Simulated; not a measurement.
C2H28Sn13, a nanocrystal cut from the lattice of tin (2 of the caps CH3), relaxed as a singlet with RKS PBE-D4/def2-SVP, starting from a model built from a lattice or polyhedron. Force threshold 0.03 eV/Å.

In the def2 sets Sn takes a core potential; there is no spin–orbit coupling. Single mean-field runs in def2-SVP are fitted with def2-universal-jkfit.

Start:

| atom | x (Å) | y (Å) | z (Å) |
| --- | --- | --- | --- |
| Sn1 | -3.372 | -3.946 | -2.265 |
| Sn2 | 3.287 | -0.549 | 3.029 |
| Sn3 | -0.040 | -2.250 | 0.384 |
| Sn4 | -1.535 | 2.010 | -0.458 |
| Sn5 | -4.862 | 0.286 | -3.123 |
| Sn6 | 1.808 | 3.724 | 2.183 |
| Sn7 | -0.715 | -3.025 | -2.230 |
| Sn8 | -5.118 | -1.915 | -1.399 |
| Sn9 | 2.631 | -1.351 | 0.423 |
| Sn10 | 1.568 | 1.497 | 3.899 |
| Sn11 | -2.193 | 1.262 | -3.067 |
| Sn12 | 1.112 | 2.980 | -0.419 |
| Sn13 | -1.745 | -0.225 | 1.263 |
| C14 | 3.835 | 4.427 | 2.200 |
| C15 | 3.952 | -2.855 | -0.243 |
| H16 | -3.761 | -4.430 | -3.862 |
| H17 | -3.490 | -5.317 | -1.207 |
| H18 | 4.931 | 0.043 | 3.052 |
| H19 | 3.156 | -1.878 | 4.085 |
| H20 | -0.175 | -3.607 | 1.421 |
| H21 | -2.583 | 3.258 | 0.087 |
| H22 | -5.268 | -0.180 | -4.710 |
| H23 | -5.918 | 1.546 | -2.600 |
| H24 | 4.375 | 4.026 | 3.027 |
| H25 | 4.331 | 4.168 | 1.287 |
| H26 | 3.829 | 5.510 | 2.290 |
| H27 | 0.764 | 4.974 | 2.702 |
| H28 | 0.343 | -4.264 | -2.745 |
| H29 | -0.545 | -1.663 | -3.279 |
| H30 | -6.711 | -2.478 | -1.431 |
| H31 | -4.682 | -1.446 | 0.203 |
| H32 | 3.630 | -3.244 | -1.235 |
| H33 | 4.965 | -2.481 | -0.361 |
| H34 | 3.956 | -3.675 | 0.491 |
| H35 | 2.740 | 0.054 | -0.620 |
| H36 | -0.021 | 0.926 | 3.869 |
| H37 | 2.010 | 1.995 | 5.501 |
| H38 | -1.163 | -0.008 | -3.597 |
| H39 | -2.071 | 2.595 | -4.139 |
| H40 | 2.184 | 1.702 | -0.941 |
| H41 | 1.302 | 4.318 | -1.491 |
| H42 | -3.396 | -0.761 | 1.199 |
| H43 | -1.343 | 0.248 | 2.831 |

| step | energy (eV) | largest force component (eV/Å) | SCF passes |
| --- | --- | --- | --- |
| 1 | -78336.0863 | 1.399 | 20 |
| 2 | -78336.2435 | 0.935 | 20 |
| 3 | -78336.4808 | 0.221 | 18 |
| 4 | -78336.5464 | 0.039 | 18 |
| 5 (rejected) | -78336.5462 | 0.530 | 18 |
| 6 | -78336.5629 | 0.021 | 17 |
| 7 | -78336.5721 | 0.138 | 18 |
| 8 | -78336.5730 | 0.342 | 17 |
| 9 | -78336.5784 | 0.135 | 19 |
| 10 | -78336.5885 | 0.011 | 18 |
| 11 | -78336.5901 | 0.025 | 18 |
| 12 (rejected) | -78336.5900 | 0.145 | 18 |
| 13 | -78336.5913 | 0.032 | 18 |
| 14 | -78336.5918 | 0.070 | 18 |
| 15 | -78336.5922 | 0.038 | 14 |
| 16 | -78336.5926 | 0.002 | 14 |

Force components are those of the run's own axes.

End:

```xyz
43

Sn   -3.366   -4.050   -2.381
Sn    3.454   -0.539    3.026
Sn   -0.046   -2.250    0.457
Sn   -1.620    2.058   -0.359
Sn   -4.910    0.314   -3.234
Sn    1.918    3.815    2.276
Sn   -0.698   -3.201   -2.111
Sn   -5.274   -2.071   -1.792
Sn    2.652   -1.445    0.485
Sn    1.933    1.607    4.019
Sn   -2.341    1.439   -3.008
Sn    0.946    3.213   -0.297
Sn   -1.811   -0.220    1.281
C     3.952    4.605    2.123
C     3.903   -3.108   -0.187
H    -3.632   -4.616   -4.002
H    -3.622   -5.409   -1.328
H     5.123   -0.049    2.964
H     3.379   -1.868    4.144
H    -0.233   -3.590    1.557
H    -2.758    3.236    0.234
H    -5.260    0.008   -4.908
H    -6.073    1.483   -2.685
H     4.314    4.881    3.132
H     4.618    3.833    1.691
H     3.954    5.499    1.472
H     0.904    5.059    2.953
H     0.360   -4.526   -2.504
H    -0.378   -1.953   -3.274
H    -6.856   -2.699   -2.143
H    -5.227   -1.724   -0.093
H     3.566   -3.433   -1.190
H     4.958   -2.776   -0.241
H     3.816   -3.951    0.523
H     2.828   -0.142   -0.655
H     0.317    1.060    4.330
H     2.604    2.102    5.546
H    -1.174    0.333   -3.663
H    -2.269    2.881   -3.977
H     2.044    2.131   -1.097
H     0.907    4.669   -1.249
H    -3.442   -0.819    1.241
H    -1.459    0.215    2.925
```

By distances, no bond broke or formed. The bond that changes most is Sn9–C15, from 2.11 to 2.19 Å (atoms count from 1).

The force fell under the threshold at step 6, but the optimiser went on and released 0.030 eV more. No frequencies were taken in this run, so the end may be a saddle point.

Run time 65 s (2 threads of AMD EPYC 7R13 on a shared host and a share (18 GiB) of an NVIDIA H100 80GB HBM3).
